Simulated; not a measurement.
Two members of one family (Same ligands, another metal), computed with an electronic-structure code in the gas phase; def2 core potentials for Ag, Au, no spin–orbit coupling. The two geometries come from different levels. Binding counts from free atoms in the multiplicity of their measured ground term, without zero-point energy. Names give formal oxidation states. A dash marks a value that wasn't run or was left out as unsound. The structures are stationary points that may keep the symmetry of their start.

First: Au(CO)(OMe) (singlet, charge 0, r2SCAN-D4/def2-SVP geometry).

```xyz
8

Au   -0.9530   -0.3576   -0.8040
C    -2.5464   -1.2927   -1.0689
O    -3.5181   -1.8902   -1.1474
O     0.6977    0.6153   -0.5605
C     1.4132    0.7029    0.6410
H     0.8444    1.2089    1.4481
H     2.3274    1.2977    0.4618
H     1.7348   -0.2842    1.0299
```

| level | HOMO (eV) | LUMO (eV) | gap (eV) | vertical IE (eV) | vertical triplet (eV) | binding per atom (eV) |
| --- | --- | --- | --- | --- | --- | --- |
| PBE-D4/def2-SVP | -5.57 | -2.80 | 2.77 | – | – | 4.29 |
| PBE-D4/def2-TZVP | -5.75 | -2.88 | 2.87 | 8.97 | 3.91 | 4.26 |
| r2SCAN-D4/def2-TZVP | -5.96 | -2.73 | 3.24 | 8.92 | 3.90 | 4.13 |
| PBE0-D4/def2-TZVP | -6.98 | -2.05 | 4.93 | 8.90 | 3.92 | 4.07 |
| LC-ωPBE/def2-TZVP | -9.51 | 0.13 | 9.63 | – | – | 4.06 |

Metal–donor distances: 1 × C 1.87 Å, 1 × O 1.93 Å.

Second: Ag(CO)(OMe) (singlet, charge 0, B3LYP-D4/def2-SVP geometry).

Cartesian coordinates in Å:
```
Ag 0.8777 -0.6030 -0.7438
C 2.1123 -0.6934 -2.2891
O 2.8038 -0.6974 -3.1862
O -0.3216 -0.5914 0.8112
C -1.1692 0.4218 1.2421
H -0.6397 1.3607 1.5203
H -1.7185 0.0953 2.1499
H -1.9447 0.7073 0.4957
```

Question: Estimate the same table for the second.

Answer: 
| level | HOMO (eV) | LUMO (eV) | gap (eV) | vertical IE (eV) | vertical triplet (eV) | binding per atom (eV) |
| --- | --- | --- | --- | --- | --- | --- |
| PBE-D4/def2-SVP | -4.98 | -3.09 | 1.88 | – | – | 4.17 |
| PBE-D4/def2-TZVP | -5.15 | -3.17 | 1.99 | 8.38 | 3.41 | 4.13 |
| r2SCAN-D4/def2-TZVP | -5.31 | -3.04 | 2.27 | 8.27 | 3.37 | 3.99 |
| PBE0-D4/def2-TZVP | -6.25 | -2.33 | 3.92 | 8.19 | 3.43 | 3.93 |
| LC-ωPBE/def2-TZVP | -8.78 | -0.08 | 8.70 | – | – | 3.95 |

Metal–donor distances: 1 × C 1.98 Å, 1 × O 1.96 Å.

Wall time of the runs with 8 atoms in the input: PBE-D4/def2-SVP single point (2 runs), 0.8 to 0.85 s each; LC-wPBE/def2-TZVP single point (2 runs), 1.9 to 2.3 s each; PBE-D4/def2-TZVP single point (6 runs), 1.5 to 7.5 s each; PBE0-D4/def2-TZVP single point (6 runs), 1.9 to 14 s each; r2SCAN-D4/def2-TZVP single point (6 runs), 2.9 to 18 s each; r2SCAN-D4/def2-SVP relaxation, 17 s; B3LYP-D4/def2-SVP relaxation, 26 s. They ran on 4 threads of Arm Neoverse V1 or Arm Neoverse V2. Launch command: `dft run in.yaml --threads 4 --pin off --events-out ev --progress --plain --max-ram 3916MiB`. Each time covers all that its run computed. The hosts were shared, so the times are rough. The program was a development build.
